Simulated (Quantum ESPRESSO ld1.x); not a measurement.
Task: The mean radii <r> (bohr) of the occupied orbitals of an atom or ion are listed with their occupations. All-electron calculation, scalar-relativistic Kohn-Sham, LDA (Slater exchange, Perdew-Zunger correlation), spin-polarised, spherical densities, point nucleus. Program: ld1.x of Quantum ESPRESSO 7.5.

| orbital | occ. | <r> |
|---|---|---|
| 1s up | 1 | 0.01299 |
| 1s down | 1 | 0.01299 |
| 2s up | 1 | 0.05452 |
| 2s down | 1 | 0.05451 |
| 2p up | 3 | 0.05129 |
| 2p down | 3 | 0.05128 |
| 3s up | 1 | 0.1394 |
| 3s down | 1 | 0.1394 |
| 3p up | 3 | 0.1439 |
| 3p down | 3 | 0.1438 |
| 3d up | 5 | 0.1305 |
| 3d down | 5 | 0.1305 |
| 4s up | 1 | 0.2809 |
| 4s down | 1 | 0.2809 |
| 4p up | 3 | 0.2959 |
| 4p down | 3 | 0.2960 |
| 4d up | 4 | 0.2938 |

Name the element and its charge. Open shells, if any, are filled with parallel spins first.

Result: Z = 95, americium, charge +55: Am55+ in [Kr] 4d4. The 1s radius gives Z: for a bare nucleus <r> = (2 gamma + 1)/(2Z) with gamma = sqrt(1 - (Z/c)^2), 0.01285 bohr for Z = 95, and screening makes it slightly larger (0.01299 here). The occupations add up to 40, and the charge is Z minus that.

The calculation behind this took 0.77 s (wall time) on one thread (processor not recorded).
